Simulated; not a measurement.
Saddle point of CH$_{7}$ClOSi, closed shell (SiH₃Cl ([SiH3][Cl]) + CH₄O ([CH3][OH]) → CH₆OSi ([CH3][O][SiH3]) + HCl; bonds formed: Si1–O7, Cl2–H6; bonds broken: Si1–Cl2, H6–O7), PBE0-D4/def2-TZVP structure:

```tsv
atom	x (Å)	y (Å)	z (Å)
Si1	-0.7203	1.1166	-0.3218
Cl2	1.1754	1.4959	-1.8070
H3	-1.4850	0.7379	-1.5283
H4	-1.5811	0.5485	0.7811
H5	-0.6079	2.5349	0.0684
H6	1.2880	0.1167	-0.4766
O7	0.5982	-0.0398	0.2399
C8	0.3770	-1.3883	0.6752
H9	0.2154	-2.0386	-0.1850
H10	1.2470	-1.7084	1.2456
H11	-0.5068	-1.3757	1.3087
```

Energies are electronic, without zero-point energy. Barriers and step energies count from the start structure reached by relaxing down the imaginary mode; all methods use the PBE0-D4 structures, on which another method's saddle can fall below an end. Basis: def2-TZVPP, with def2-QZVPP for the basis limit; cores frozen in the correlated methods. B3LYP uses VWN-RPA correlation. Extrapolation: Hartree–Fock as exp(−7.88 √X), correlation as X^−2.97.

| method | barrier (kJ/mol) | step energy (kJ/mol) |
| --- | --- | --- |
| SPW92 | ? | -9.7 |
| PBE-D4 | 65.1 | 0.5 |
| BLYP-D4 | ? | -8.1 |
| r2SCAN-D4 | 68.8 | -2.0 |
| B97M-V | 78.0 | -1.1 |
| PBE0-D4 | 70.3 | 1.3 |
| B3LYP-D4 | 75.8 | -6.9 |
| r2SCAN0-D4 | 71.8 | -0.7 |
| BHLYP-D4 | 81.4 | -5.9 |
| CAM-B3LYP-D4 | 74.5 | -10.2 |
| wB97X-V | 78.2 | -1.1 |
| wB97M-V | ? | 0.8 |
| B2PLYP | 78.5 | -7.9 |
| PBE-QIDH | 73.3 | -1.9 |
| RPA on PBE | 84.1 | -7.3 |
| HF | 108.9 | -3.3 |
| MP2 | 75.6 | -7.1 |
| CCSD | 85.3 | -5.9 |
| CCSD(T) | 80.0 | -6.4 |

Q: Fill in the withheld barriers. (Judge from chemistry; the value comes from the calculation.)

A: Computed: SPW92 35.2; wB97M-V 74.0; BLYP-D4 72.7 kJ/mol. Each is the energy of the saddle less that of the start structure, by the same method.

For comparison, the barrier by CCSD(T) at an estimated basis limit (MP2 extrapolated from triple and quadruple zeta, plus CCSD(T) − MP2 in triple zeta) is 75.7 kJ/mol.

No T1 diagnostic of these runs exceeds 0.011.

The step is the kind of ligand exchange by which a precursor binds to a hydroxyl group, or is hydrolysed, in atomic layer deposition of oxides.

Labels in which every atom is bracketed show which atoms are joined, not bond orders.

For scale, one of the runs: CCSD(T)/def2-TZVPP, 244 basis functions, launched by `dft run in.yaml --threads 4 --pin off --events-out ev --progress --plain --max-ram 9574MiB`. Time: 110 s of wall clock on 4 CPU threads of an Arm Neoverse V2; the host was shared. Peak host memory: 4.7 GiB.
